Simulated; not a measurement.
Reactions of H7OPSi2 (`O[SiH2][SiH2]P`).

Program: an electronic-structure code. Geometries: PBE0-D4/def2-TZVP. ΔE: electronic, gas phase. CCSD(T)/CBS adds triple-zeta CCSD(T) − MP2 to the extrapolated MP2 energy (def2 sets, frozen cores). This one scheme is used for every species. Functionals use def2-TZVPP. One conformer a species, not always the lowest.

```tsv
reaction	r2SCAN-D4 (kJ/mol)	ωB97X-V (kJ/mol)
`O[SiH2][SiH2]P` + `C#N` → `N#C[SiH2]P` + silanol	-36	-38
`O[SiH2][SiH2]P` + `FCC[SiH3]` → `O[SiH2]CC[SiH3]` + `F[SiH2]P`	-194	-193
`O[SiH2][SiH2]P` + H₂ → `O[SiH2][SiH3]` + PH₃	10	2
`O[SiH2][SiH2]P` + `OC=S` → `O[SiH2]OC=S` + `[SiH3]P`	-99	-103
`O[SiH2][SiH2]P` + `C[Si](C)(O)Cl` → `C[Si](C)(O)P` + `O[SiH2][SiH2]Cl`	37	34
`O[SiH2][SiH2]P` + dimethylamine → `CN(C)P` + `O[SiH2][SiH3]`	46	38
`O[SiH2][SiH2]P` + `C=N` → `C=N[SiH2][SiH2]O` + PH₃	-8	-10
`O[SiH2][SiH2]P` + orthosilicic acid → `O[SiH2]O[Si](O)(O)O` + `[SiH3]P`	-132	-135
`O[SiH2][SiH2]P` + `O[SiH](O)S` → `O[SiH2]S[SiH](O)O` + `[SiH3]P`	-86	-84
`O[SiH2][SiH2]P` + NH₃ → `N[SiH2]P` + silanol	-36	-41
```

(1) Give the CCSD(T)/CBS values in the same order. (Best estimate.)

Largest T1 diagnostic: 0.018, for `OC=S`.

## Answers

(1) Computed: -39, -205, 7, -106, 34, 42, -7, -137, -86, -41 kJ/mol.

Wall times of runs on species here: PBE0-D4/def2-TZVP vibrational analysis (23 runs), 0.15 s to 4.1 min each. They ran on 2 to 4 threads of various AMD EPYC, Arm Neoverse and Intel Xeon processors (where recorded), plus one NVIDIA H100 GPU for one of the runs. Some shared hosts and GPUs; development build.
